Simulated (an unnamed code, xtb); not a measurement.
**Ranking isomers of C2H10SiSn**

8 gas-phase structures of C2H10SiSn, from a drawn sample of its isomers (lower ones may exist). Each was relaxed with GFN2-xTB; where two conformers were screened, the lower at r2SCAN-D4/def2-SVP is listed:

A. `C[C@@H]([SiH3])[SnH3]`, a singlet
B. `C[CH2][SnH2][SiH3]`, a singlet
C. `[CH3][SnH]([CH3])[SiH3]`, a singlet
D. `C[SiH2][SnH2][CH3]`, a singlet
E. `[SiH3]C[CH2][SnH3]`, a singlet
F. `C[SiH2][CH2][SnH3]`, a singlet
G. `CC[SiH2][SnH3]`, a singlet
H. `C[SiH](C)[SnH3]`, a singlet

**Question.** Which do you expect lowest at r2SCAN-D4/def2-SVP, and how would the others follow?

**Answer.** Calculated order at r2SCAN-D4/def2-SVP: H (0.0), D (20.0), C (38.0), F (45.6), G (46.7), B (65.6), A (100.2), E (106.4) kJ/mol. Less than 1 kcal/mol parts F and G, so the order within that pair means little.

Energies above the lowest of each column, in kJ/mol; the last columns are at PBE0-D3(BJ)/def2-SVP geometries and were run for some of them only (a dash: not run or not comparable):

```json
{"structure": "H", "GFN2-xTB": "13.2", "HF/STO-3G": "0.0", "r2SCAN-D4/def2-SVP": "0.0", "PBE0-D3(BJ)/def2-SVP": "0.0", "CCSD(T)/def2-SVP + ΔMP2/def2-TZVPP": "0.0"}
{"structure": "D", "GFN2-xTB": "32.2", "HF/STO-3G": "4.9", "r2SCAN-D4/def2-SVP": "20.0", "PBE0-D3(BJ)/def2-SVP": "22.9", "CCSD(T)/def2-SVP + ΔMP2/def2-TZVPP": "14.4"}
{"structure": "C", "GFN2-xTB": "53.9", "HF/STO-3G": "7.9", "r2SCAN-D4/def2-SVP": "38.0", "PBE0-D3(BJ)/def2-SVP": "41.2", "CCSD(T)/def2-SVP + ΔMP2/def2-TZVPP": "–"}
{"structure": "F", "GFN2-xTB": "80.0", "HF/STO-3G": "40.4", "r2SCAN-D4/def2-SVP": "45.6", "PBE0-D3(BJ)/def2-SVP": "49.4", "CCSD(T)/def2-SVP + ΔMP2/def2-TZVPP": "–"}
{"structure": "G", "GFN2-xTB": "0.0", "HF/STO-3G": "43.9", "r2SCAN-D4/def2-SVP": "46.7", "PBE0-D3(BJ)/def2-SVP": "–", "CCSD(T)/def2-SVP + ΔMP2/def2-TZVPP": "–"}
{"structure": "B", "GFN2-xTB": "19.0", "HF/STO-3G": "54.5", "r2SCAN-D4/def2-SVP": "65.6", "PBE0-D3(BJ)/def2-SVP": "–", "CCSD(T)/def2-SVP + ΔMP2/def2-TZVPP": "–"}
{"structure": "A", "GFN2-xTB": "68.4", "HF/STO-3G": "106.2", "r2SCAN-D4/def2-SVP": "100.2", "PBE0-D3(BJ)/def2-SVP": "–", "CCSD(T)/def2-SVP + ΔMP2/def2-TZVPP": "–"}
{"structure": "E", "GFN2-xTB": "65.2", "HF/STO-3G": "99.2", "r2SCAN-D4/def2-SVP": "106.4", "PBE0-D3(BJ)/def2-SVP": "–", "CCSD(T)/def2-SVP + ΔMP2/def2-TZVPP": "–"}
```

CCSD(T)/def2-SVP + ΔMP2/def2-TZVPP puts H lowest of those it was run on; GFN2-xTB picks G. Flexible structures stand in one conformer each, not always the lowest. Frequencies (GFN2-xTB) were run for D, H alone. Atoms past krypton carry core potentials in the def2 sets, without spin–orbit terms. ΔMP2 is the change of the MP2 energy from the smaller to the larger basis.

Over these structures GFN2-xTB departs from r2SCAN-D4/def2-SVP by 30.2 kJ/mol on average once a common shift is removed. The r2SCAN-D4/def2-SVP energy: about 6.8 s on a shared host (unnamed code).

Hardware used for the timed run behind this: 2 threads of Intel Xeon at 2.5 GHz (Skylake/Cascade Lake). The machine was shared, and the unnamed code was a development build.
